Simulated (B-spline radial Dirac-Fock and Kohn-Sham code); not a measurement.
Level of theory: multi-electron Dirac-Fock with separately optimised hole states, Breit and Lamb-shift corrections added in first order; a radial atomic solver. Free neutral atoms.

**Question.** Order these X-ray lines by photon energy, lowest first.
A. At Kβ2'
B. Cf Kβ2''
C. Bk Kβ2''
D. Hg Kβ2'
E. Hf Kβ1
F. Pt Kα1

**Answer.** E (63227.5 eV), F (66826.4 eV), D (82515.9 eV), A (94960.8 eV), C (129981.3 eV), B (133305.4 eV).

Values without a named source are computed, but for edge energies of neutral atoms, which are taken from tables.
